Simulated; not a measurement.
Consider the formal exchange of groups at the Sn–N bond: `[NH2][Sn][NH2]` + `CC` → `C[CH2][Sn][NH2]` + NH₃.

Gas-phase electronic energies from the program, PBE0-D4/def2-TZVP geometries. CBS: MP2 limit from def2 TZ/QZ plus the TZ coupled-cluster correction, frozen cores. This one scheme is used for every species. DFT in def2-TZVPP. Elements past krypton have def2 core potentials. For Sn outer-core shells are correlated without core-valence functions, which leaves a few kJ/mol of doubt a bond. One conformer a species, not always the lowest.

```
           level  ΔE (kJ/mol)
         r2SCANh         74.8
CCSD(T)/def2-SVP         65.6
```

(1) What does CCSD(T)/CBS give? (Estimate.)

(2) What do rigid-rotor, harmonic-oscillator terms from PBE0-D4/def2-TZVP frequencies (298.15 K, 1 bar) make of the CCSD(T)/CBS value? (Estimate.)

Largest T1 diagnostic among the species: 0.016.

Results:

(1) The calculation gave: +67.6 kJ/mol. The listed levels differ from it by 7.2, -2.0 kJ/mol.

(2) The calculation gave: ΔZPE = -0.2 kJ/mol, ΔH = +68.8 kJ/mol, ΔS = 7 J/(mol·K), ΔG = +66.6 kJ/mol. Modes under 50 cm⁻¹ make the entropy rough.

In def2-TZVPP, CCSD(T) changes the Hartree–Fock value by −18.8 kJ/mol (the triples alone add −2.3 kJ/mol) and MP2 changes it by −17.4 kJ/mol. The D4 term adds −6.8 kJ/mol with B3LYP and −3.9 kJ/mol with PBE0; it sums over pairs of atoms, weighted by their polarisabilities, and B3LYP, whose exchange is more repulsive, gets the larger term. Leaving LDA and LC-ωPBE aside and taking each functional with its dispersion term where it has one, the values, not all of them listed here, spread over 12.2 kJ/mol, from revPBE-D4 to CAM-B3LYP-D4.

B3LYP here is the variant with VWN-RPA as its local correlation; programs differ in this.

CCSD(T)/CBS has its own doubt, a few kJ/mol and more with outer-core shells, so smaller differences from it don't rank the levels.

Wall-clock times of runs on species here (4 to 11 atoms): revPBE-D4/def2-TZVPP single point (4 runs), 0.56 to 2.2 s each; CCSD(T)/def2-SVP single point (4 runs), 0.5 to 6.5 s each; PBE-D4/def2-TZVPP single point (4 runs), 0.75 to 2.5 s each; B3LYP-D4/def2-TZVPP single point (4 runs), 0.83 to 4.3 s each; PBE0-D4/def2-TZVP relaxation (4 runs), 2.4 to 58 s each; PBE0-D4/def2-TZVP vibrational analysis (4 runs), 7.5 s to 2.4 min each. They ran on 2 to 4 threads of various AMD EPYC and Arm Neoverse processors (where recorded). Some hosts were shared with other jobs. The program was a development build.
